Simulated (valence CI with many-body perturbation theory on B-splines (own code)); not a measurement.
Sg XCIII: calculated level list

Method: relativistic CI+MBPT: four valence electrons over a frozen Dirac-Fock core [Ne], radial functions for each j: 11 s, 11 p, 10 d, 8 f, 5 g, 2 h, with the one-electron correlation potential Σ1 (screened to all orders), the two-electron term Σ2, the three-electron term Σ3, Breit, model QED; selected single and double excitations, second order for the rest, scaled by the run's own slope (own B-spline code, finite nucleus).

No measured spectrum was set against this ion. As an estimate, large intervals hold to a few tenths of a per cent, small ones and those within an open d or f shell to about a per cent. Among the levels kept, up to 700 cm⁻¹ of a level comes from second order outside the variational space, and about a tenth of that is noise between levels of different J, which matters for small intervals.

Levels 91 to 135 of 174, with energies above the lowest level, (3s^2 3p1/2^2) J=0. "Leading %" is the weight of the configuration and term that name the level; weights of strongly mixed levels are sums over their largest components and can fall short. In the jj column 3d3/2^4 stands for four electrons in 3d with j = 3/2.

```
No.  Configuration  Term  J  E (eV)  Leading %      g    Second component                    Leading jj
 91      3s 3p 3d2   3D°  1  5866.7         48  0.989  14 % 3s 3p 3d2 3P°   3s 3p1/2 3d3/2 3d5/2 (97 %)
 92         3p3 3d   1P°  1  5870.7         19  1.129     19 % 3p3 3d 3P°    3p1/2^2 3p3/2 3d5/2 (66 %)
 93      3s 3p 3d2   3P°  0  5872.0         49         26 % 3s 3p 3d2 5D°   3s 3p1/2 3d3/2 3d5/2 (99 %)
 94      3s 3p 3d2   3P°  2  5891.5         23  1.303  16 % 3s 3p 3d2 5D°  3s 3p1/2 3d3/2 3d5/2 (100 %)
 95      3s 3p 3d2   5D°  3  5892.0         12  1.172  10 % 3s 3p 3d2 3G°   3s 3p1/2 3d3/2 3d5/2 (81 %)
 96      3s 3p 3d2   3F°  4  5902.7         31  1.199  14 % 3s 3p 3d2 5D°   3s 3p1/2 3d3/2 3d5/2 (82 %)
 97      3s 3p 3d2   3F°  2  5920.8         12  1.161  10 % 3s 3p 3d2 3P°   3s 3p1/2 3d3/2 3d5/2 (83 %)
 98      3s 3p 3d2   3G°  3  5921.5         22  1.039  15 % 3s 3p 3d2 1F°   3s 3p1/2 3d3/2 3d5/2 (81 %)
 99      3s 3p 3d2   1P°  1  5941.1         13  1.097  10 % 3s 3p 3d2 3P°   3s 3p1/2 3d3/2 3d5/2 (70 %)
100        3s2 3d2    3F  4  5987.2         76  1.167     22 % 3s2 3d2 1G           3s^2 3d5/2^2 (98 %)
101        3s2 3d2    1D  2  6004.0         47  1.178     45 % 3s2 3d2 3P           3s^2 3d5/2^2 (98 %)
102        3s2 3d2    1S  0  6045.9         62            36 % 3s2 3d2 3P           3s^2 3d5/2^2 (98 %)
103        3p2 3d2    3F  3  6179.0         34  1.054     19 % 3p2 3d2 5G    3p1/2^2 3d3/2 3d5/2 (99 %)
104        3p2 3d2    3P  2  6196.6         23  1.143     19 % 3p2 3d2 3F    3p1/2^2 3d3/2 3d5/2 (99 %)
105        3p2 3d2    1G  4  6201.4         27  1.027     21 % 3p2 3d2 3H    3p1/2^2 3d3/2 3d5/2 (99 %)
106        3p2 3d2    3P  1  6207.1         38  1.479     29 % 3p2 3d2 5D    3p1/2^2 3d3/2 3d5/2 (99 %)
107      3s 3p 3d2   5D°  4  6252.9         36  1.287  20 % 3s 3p 3d2 3F°      3s 3p1/2 3d5/2^2 (100 %)
108      3s 3p 3d2   3D°  2  6277.2         25  1.339  18 % 3s 3p 3d2 3P°      3s 3p1/2 3d5/2^2 (100 %)
109      3s 3p 3d2   3G°  5  6280.0         41  1.190  21 % 3s 3p 3d2 5G°      3s 3p1/2 3d5/2^2 (100 %)
110      3s 3p 3d2   3D°  3  6302.7         31  1.205  22 % 3s 3p 3d2 3F°      3s 3p1/2 3d5/2^2 (100 %)
111      3s 3p 3d2   3G°  4  6307.1         29  1.049  19 % 3s 3p 3d2 1G°       3s 3p1/2 3d5/2^2 (99 %)
112      3s 3p 3d2   3D°  3  6309.9         37  1.139  16 % 3s 3p 3d2 3F°       3s 3p1/2 3d5/2^2 (98 %)
113      3s 3p 3d2   3F°  2  6318.1         27  1.034  24 % 3s 3p 3d2 1D°       3s 3p1/2 3d5/2^2 (99 %)
114      3s 3p 3d2   3D°  1  6319.6         30  1.146  15 % 3s 3p 3d2 3P°       3s 3p1/2 3d5/2^2 (99 %)
115      3s 3p 3d2   3P°  0  6323.0         75         20 % 3s 3p 3d2 5D°      3s 3p1/2 3d5/2^2 (100 %)
116      3s 3p 3d2   3P°  1  6351.5         47  1.276  20 % 3s 3p 3d2 1P°       3s 3p1/2 3d5/2^2 (99 %)
117        3p2 3d2    3F  4  6634.8         35  1.167     13 % 3p2 3d2 5D        3p1/2^2 3d5/2^2 (99 %)
118        3p2 3d2    3P  2  6651.9         23  1.178     16 % 3p2 3d2 1D        3p1/2^2 3d5/2^2 (99 %)
119        3p2 3d2    3P  0  6693.3         62            20 % 3p2 3d2 1S        3p1/2^2 3d5/2^2 (99 %)
120         3s 3p3   3P°  2  6915.8         50  1.455     21 % 3s 3p3 5S°            3s 3p3/2^3 (100 %)
121         3s 3p3   1P°  1  6972.7         34  1.150     26 % 3s 3p3 3D°             3s 3p3/2^3 (99 %)
122            3p4    1D  2  7228.3         19  1.289   17 % 3s 3p2 3d 5P       3s 3p3/2^2 3d3/2 (71 %)
123      3s 3p2 3d    5P  1  7242.1         34  1.789         26 % 3p4 3P       3s 3p3/2^2 3d3/2 (74 %)
124      3s 3p2 3d    3F  3  7254.7         25  1.246   24 % 3s 3p2 3d 5D       3s 3p3/2^2 3d3/2 (99 %)
125            3p4    3P  1  7261.7         51  1.372    9 % 3s 3p2 3d 5P          3p1/2 3p3/2^3 (51 %)
126      3s 3p2 3d    3F  4  7262.0         43  1.187   22 % 3s 3p2 3d 5F      3s 3p3/2^2 3d3/2 (100 %)
127            3p4    1D  2  7268.8         26  1.154   15 % 3s 3p2 3d 5D       3s 3p3/2^2 3d3/2 (60 %)
128      3s 3p2 3d    3D  1  7306.8         61  0.602   14 % 3s 3p2 3d 5F       3s 3p3/2^2 3d3/2 (95 %)
129      3s 3p2 3d    3F  3  7326.7         32  0.981   29 % 3s 3p2 3d 1F       3s 3p3/2^2 3d3/2 (99 %)
130      3s 3p2 3d    3D  2  7327.2         47  1.082   26 % 3s 3p2 3d 1D       3s 3p3/2^2 3d3/2 (97 %)
131      3s 3p2 3d    3P  0  7330.6         79          10 % 3s 3p2 3d 5D       3s 3p3/2^2 3d3/2 (98 %)
132      3s 3p2 3d    3D  1  7347.4         36  1.057   18 % 3s 3p2 3d 3P       3s 3p3/2^2 3d3/2 (81 %)
133      3s 3p2 3d    3F  2  7356.1         24  1.041         20 % 3p4 1D       3s 3p3/2^2 3d3/2 (70 %)
134         3p3 3d   3F°  2  7555.2         35  1.006     18 % 3p3 3d 3D°    3p1/2 3p3/2^2 3d3/2 (78 %)
135         3p3 3d   5D°  1  7564.3         38  1.017     30 % 3p3 3d 3D°    3p1/2 3p3/2^2 3d3/2 (86 %)
```

Timing: the calculation behind this took 2.2 min of wall time on one thread of AMD EPYC 7R43 (Zen 3). The host was shared with other jobs.
